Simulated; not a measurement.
Species: Hs40+. Configuration: [Kr] 4d10 4f14 5s1 5p6 5d(3/2: 1, 5/2: 0) (not the ground configuration). Calculated with a radial shooting solver on a logarithmic mesh with Libxc functionals: Dirac Kohn-Sham, relativistic LDA (MacDonald-Vosko exchange, VWN5 correlation), spin-unpolarised, spherical densities, finite nucleus; Fermi nuclear charge, rms radius 5.97 fm (estimated from 0.836 A^(1/3) + 0.57 fm).

X-ray form factor f0, the Fourier transform of the density (f0(0) = 68):

sin(theta)/lambda (1/angstrom)  f0 (electrons)
0.05                                    67.905
0.1                                     67.622
0.15                                    67.155
0.2                                     66.511
0.25                                    65.701
0.3                                     64.735
0.4                                     62.397
0.5                                     59.622
0.6                                     56.548
0.8                                     50.021
1                                       43.674
1.25                                    36.708
1.5                                     31.024
2                                       22.853

Run time: the run behind this took 0.14 s (wall time) on one thread (processor not recorded).
